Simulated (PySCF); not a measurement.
Members of one series of related molecules.

All values: PBE0/pcSseg-1 (PySCF) at GFN2-xTB geometries, gas phase, one conformer each.

(1) Rank by LUMO energy, highest first.
A. `CC#C[P@@H](=S)C(C)(C)C`
B. `C#CC[P@@H](=S)C#CC`
C. `CC#C[P@@H](CC(C)=O)=S`

(2) Rank by HOMO–LUMO gap, highest first.
A. `CC#C[P@H](=S)CC(C)=O`
B. `CC#C[P@@H](=S)C(C)(C)C`
C. `CC#C[P@H](=S)P(C)C`

Results:

(1) A (-0.22 eV), B (-0.44 eV), C (-1.08 eV).

(2) B (6.24 eV), C (5.84 eV), A (5.71 eV).

All values together:

```tsv
SMILES	change	formula	μ (D)	HOMO (eV)	LUMO (eV)	lowest IAO charge (e)	highest IAO charge (e)	lowest Hirshfeld charge (e)	highest Hirshfeld charge (e)
CC#C[P@@H](=S)C(C)(C)C	parent	C7H13PS	4.93	-6.46	-0.22	-0.587 (S)	+0.977 (P)	-0.306 (S)	+0.327 (P)
CC#C[P@H](=S)C(C)C	tBu replaced by iPr	C6H11PS	4.87	-6.52	-0.23	-0.587 (S)	+0.986 (P)	-0.306 (S)	+0.329 (P)
CC#C[P@H](=S)P(C)C	tBu replaced by PMe2	C5H10P2S	5.26	-6.39	-0.55	-0.614 (C)	+0.798 (P)	-0.320 (S)	+0.264 (P)
CC#C[P@H](=S)CC(C)=O	tBu replaced by CH2COCH3	C6H9OPS	5.08	-6.79	-1.08	-0.578 (S)	+1.011 (P)	-0.298 (S)	+0.332 (P)
C#CC[P@@H](=S)C#CC	tBu replaced by propargyl	C6H7PS	4.61	-6.68	-0.44	-0.577 (S)	+1.015 (P)	-0.320 (S)	+0.333 (P)
```

Conformers: `[CH3:1][C:2]#[C:3][P@H:4](=[S:5])[CH:6]([CH3:7])[CH3:8]` with C3–P4–C6–C7 -169°; `[CH3:1][C:2]#[C:3][P@H:4](=[S:5])[P:6]([CH3:7])[CH3:8]` with C3–P4–P6–C7 -168°; `[CH3:1][C:2]#[C:3][P@H:4](=[S:5])[CH2:6][C:7]([CH3:8])=[O:9]` with C3–P4–C6–C7 -164°, P4–C6–C7–C8 -105°; `[CH:1]#[C:2][CH2:3][P@@H:4](=[S:5])[C:6]#[C:7][CH3:8]` with C2–C3–P4–S5 173°.

Task: Give the shifts from the parent, `CC#C[P@@H](=S)C(C)(C)C`.

Result: 
```
              SMILES  change in μ (D)  change in HOMO (eV)  change in LUMO (eV)
  CC#C[P@H](=S)C(C)C            -0.06                -0.06                -0.01
  CC#C[P@H](=S)P(C)C            +0.33                +0.07                -0.33
CC#C[P@H](=S)CC(C)=O            +0.15                -0.33                -0.86
  C#CC[P@@H](=S)C#CC            -0.32                -0.22                -0.22
```

Cost: 5 timed runs behind this (PBE0/pcSseg-1 NMR shielding; inputs of 15 to 22 atoms) took 27 s to 1.9 min of wall time each (median 82 s), on one thread of Arm Neoverse N1 or Arm Neoverse V1 (where recorded). Some hosts were shared with other jobs.
